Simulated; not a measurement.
I+, 52 electrons, occupied as [Kr] 4d9 5s2 5p5 (not the ground configuration). All-electron calculation, scalar-relativistic Kohn-Sham, BLYP, spin-polarised, spherical densities, finite nucleus; open shells are filled with parallel spins first (spin-orbit coupling, left out, can overturn this in heavy ions); Fermi nuclear charge, rms radius 4.75 fm. Program: a radial shooting solver on a logarithmic mesh with Libxc functionals.

Unscreened Slater integrals over Kohn-Sham orbitals (eV). They are taken over the spin-up orbitals.

integral    value
F0(5p,5p)  11.051
F2(5p,5p)  5.9225
F0(5p,5s)  11.960
G1(5p,5s)  7.8819
F0(5p,4d)  13.894
F2(5p,4d)  3.8320
G1(5p,4d)  1.1593
G3(5p,4d)  1.0873
F0(5s,5s)  13.200
F0(5s,4d)  16.158
G2(5s,4d)  1.9434
F0(4d,4d)  27.203
F2(4d,4d)  13.803
F4(4d,4d)  9.1788

Derived for the open shells (J is the average intra-shell exchange parameter used in DFT+U). 4d: Racah B = F2/49 - 5 F4/441 = 0.1776 eV, C = 35 F4/441 = 0.7285 eV, C/B = 4.10, F4/F2 = 0.665, J = (F2 + F4)/14 = 1.642 eV. 5p: J = F2/5 = 1.184 eV.

The calculation behind this needed 0.33 s (wall time) on one thread (processor not recorded).
